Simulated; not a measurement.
Kinetic energies: the exact non-interacting value of the Kohn-Sham orbitals and orbital-free approximations, in hartree. Species: Cd19+ [Ar] 3d10 4s1; Mn [Ar] 3d5 4s2; Sb4+ [Kr] 4d10 5s1; Th4+ [Rn]; Hg [Hg]. All-electron calculation, non-relativistic Kohn-Sham, exchange-only LDA, spin-polarised, spherical densities, point nucleus. Program: a radial shooting solver on a logarithmic mesh with Libxc functionals. Every spin shell is full or empty, so the densities are truly spherical. Functionals are evaluated on that one density, not self-consistently.

\begin{tabular}{lrrrrr}
functional & Cd19+ & Mn & Sb4+ & Th4+ & Hg \\ \hline
exact & 5311.84 & 1146.58 & 6302.29 & 24342.1 & 18395.9 \\
Thomas-Fermi & 5024.4 & 1070.5 & 5970.5 & 23263 & 17546 \\
TF + vW/9 & 5281.3 & 1137.5 & 6259.6 & 24183 & 18269 \\
TF + vW/5 & 5486.9 & 1191.2 & 6490.9 & 24919 & 18847 \\
LC94 & 5320.4 & 1146.2 & 6306.4 & 24351 & 18398 \\
Perdew 92 & 5281.8 & 1137.7 & 6260.1 & 24185 & 18270 \\
Thakkar & 5288.5 & 1141.9 & 6265.6 & 24147 & 18251 \\
Pearson & 5263.6 & 1131.1 & 6244.5 & 24149 & 18241 \\
PG1 & 6172.4 & 1378.3 & 7244.9 & 27228 & 20674 \\
DePristo-Kress & 5312.6 & 1145.3 & 6296.0 & 24296 & 18358 \\
Ernzerhof & 5299.4 & 1142.6 & 6277.0 & 24231 & 18307 \\
\end{tabular}

Cost: 5 timed runs behind this took 0.13 to 0.39 s of wall time each (median 0.25 s), on one thread (processor not recorded).
